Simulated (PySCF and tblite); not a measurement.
The numbers below are computed, except where a source is named.
C₅H₄F₂SSe, numbered as in [F:1][CH:2]([F:3])[c:4]1[s:5][cH:6][cH:7][c:8]1[SeH:9]. The ensemble was built from 90 distance-geometry starts (ETKDG, UFF, GFN2-xTB) and rests on GFN2-xTB geometries. Free energies are PBE0-D3(BJ)/pcSseg-1 (IEF-PCM, acetonitrile) single points with GFN2-xTB rigid-rotor and vibrational terms (modes under about 100 cm⁻¹ blended into free rotors). Symmetry numbers and mirror images are counted. Conformers within 2.5 kcal/mol (GFN2-xTB free energy) were kept, 4 at most. GIAO shieldings: PBE0/pcSseg-1 (IEF-PCM, acetonitrile). Shifts are against TMS (¹H), TMS (¹³C), CFCl3 (¹⁹F), Me2Se (⁷⁷Se) at the same level. Programs: PySCF with density fitting and tblite.

Torsions listed: F1–C2–C4–S5, C4–C8–Se9–H9. Of a mirror pair one member is shown.

```csv
conformer,shape,point group,mirror pair,ΔE(DFT),Δ(G−E) at 298.15 K,δ Se9 (ppm)
1,"-8°, 32°",C1,yes,0.00,0.00,23.0
2,"-60°, 179°",Cs,no,0.09,-0.20,88.4
3,"122°, 0°",Cs,no,0.28,0.34,86.6
```

Energies in kcal/mol; the thermal term leaves out symmetry numbers and mirror images.

(1) Work out the weights at 298.15 K and the ⁷⁷Se shift of Se9 under fast exchange.

The minima are those of GFN2-xTB; planar forms about aryl–S or allylic bonds may be saddles in DFT. Spin–orbit effects of the heavy atoms on shieldings are missing.

## Answers

(1) RT = 0.592 kcal/mol. Each conformer gets RT ln(σ/g), with σ the rotational symmetry number and g = 2 for a mirror pair: 1: σ = 1, g = 2, G = 0.00 + 0.00 − 0.41 = -0.41, 0.00 above the lowest, exp(−ΔG/RT) = 1.000; 2: σ = 1, g = 1, G = 0.09 − 0.20 + 0.00 = -0.12, 0.30 above the lowest, exp(−ΔG/RT) = 0.607; 3: σ = 1, g = 1, G = 0.28 + 0.34 + 0.00 = 0.63, 1.04 above the lowest, exp(−ΔG/RT) = 0.174. The sum is 1.781, so the weights are 56.1, 34.1, 9.8 %. The averaged shift is 51.5 ppm. At 298.15 K the leading conformer alone gives 23.0 ppm and bare DFT energies give 61.6 ppm.


Conformer gaps in pcSseg-1 on xTB geometries can be 2 kcal/mol off for S=O, P=O and other polar bonds.

The run behind this (13 atoms in its input) took 1.8 min of wall time on one thread of Arm Neoverse V2. The host was shared with other jobs, which can slow a run.
